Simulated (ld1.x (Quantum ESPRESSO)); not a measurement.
Before and after: TM semilocal potential for Am (Z = 95)

ld1.x (Quantum ESPRESSO) 7.5 input, shortened:

```
&input
   title='Am', zed=95., rel=1, dft='PBE', iswitch=3,
   config='[Rn] 5f6.5 6d0.5 7s2 7p0'
 /
 &inputp
   pseudotype=1, tm=.true., lloc=1,
   nlcc=.true., rcore=0.60
 /
4
7S  1  0   2.00   0.00  3.00  3.00  0.0
6D  3  2   0.50   0.00  3.80  3.80  0.0
5F  4  3   6.50   0.00  1.15  1.15  0.0
6P  2  1   6.00   0.00  2.00  2.00  0.0
 &test
   configts(1)='5f6.5 6p6 6d0.5 7s2 7p0'
 /
```

All-electron outer shells of the reference configuration (PBE, scalar-relativistic, ld1.x):

```csv
shell,level (eV),outermost node (bohr),outermost maximum (bohr)
5d,-113.37,0.41,0.75
6s,-52.44,0.73,1.26
6p,-24.12,0.83,1.52
5f,-4.24,0.41,0.95
7s,-4.19,1.65,3.35
6d,-1.65,1.00,2.36
7p,-1.05,2.12,5.00
```

Change: form changed from semilocal to separable (Kleinman–Bylander), still TM; local potential the s channel.

Cutoffs: the cutoffs (Ry, on a coarse ladder) from which the occupation-weighted sum of valence levels, in a spherical-Bessel basis at the reference potential, stays within 10 and 1 mRy of its value at 400 Ry; they do not see the model core or the augmentation charge, which bear on the density cutoff. Errors are all-electron minus pseudo energies relative to the spin-unpolarised reference configuration.

Q: Predict the effect on cutoff, ghosts and configuration errors.

A: The potential gets neither clearly harder nor softer (160 Ry and 180 Ry → 160 Ry and 180 Ry); the number of tests that count goes from 6 to 5; of the 5 tests that both files solve, the error grows in 5 and shrinks in 0 by more than 15 % and 0.3 meV (median size 84.3 → 165.4 meV); the range in which the p phases agree narrows (upper end 2.3 → -0.3); the range in which the f phases agree narrows (upper end at the end of the scan → 0.4); neither file shows a bound ghost at the reference potential, the only one tested. In the semilocal form every listed channel keeps its own potential, so the choice of the local channel does not act on these tests. It acts once the file is put into the separable form. A semilocal file is local in each channel, so a ghost entry of none says nothing of the separable form that plane-wave codes build from it.

```tsv
quantity	base	changed
cutoff, loose	160 Ry	160 Ry
cutoff, tight	180 Ry	180 Ry
bound ghosts	none	none
tests counted (converged, no solver errors)	6 of 7	5 of 7
error for 5f7 6p6 6d0 7s2 7p0, meV [ΔE -1.01 eV]	-43	-115
error for 5f7 6p6 6d0 7s1 7p0, meV [ΔE 5.39 eV]	-84	-165
error for 5f7 6p6 6d0 7s0 7p0, meV [ΔE 17.26 eV]	-162	-244
error for 5f7 6p6 6d0 7s1.5 7p0, meV [ΔE 1.55 eV]	-60	-138
error for 5f7 6p6 6d1 7s0 7p0, meV [ΔE 7.77 eV]	-122	-226
s: phases at 4.12 bohr within 0.05 rad from the reference energy up to (Ry; the scan ends near 5)	1.0	1.0
p: phases at 4.12 bohr within 0.05 rad from the reference energy up to (Ry; the scan ends near 5)	2.3	-0.3
d: phases at 4.12 bohr within 0.05 rad from the reference energy up to (Ry; the scan ends near 5)	1.2	0.9
f: phases at 4.12 bohr within 0.05 rad from the reference energy up to (Ry; the scan ends near 5)	to the end of the scan	0.4
```

Base: Tests not counted: 5f7 6p6 6d0 7s1 7p1 (solver errors, printed error -12.9 eV). Changed file: Tests not counted: 5f7 6p6 6d0 7s1 7p1 (solver errors, printed error -352 meV); 5f7 6p6 6d0.5 7s1.5 7p0 (solver errors, printed error -135 meV).

The phases are scanned on a grid, which can step over a narrow ghost, so a range of agreement may be shorter than given.

Of two timed runs behind this, the shorter needed 2.9 s of wall time and the longer 5 s, on one thread (processor not recorded).
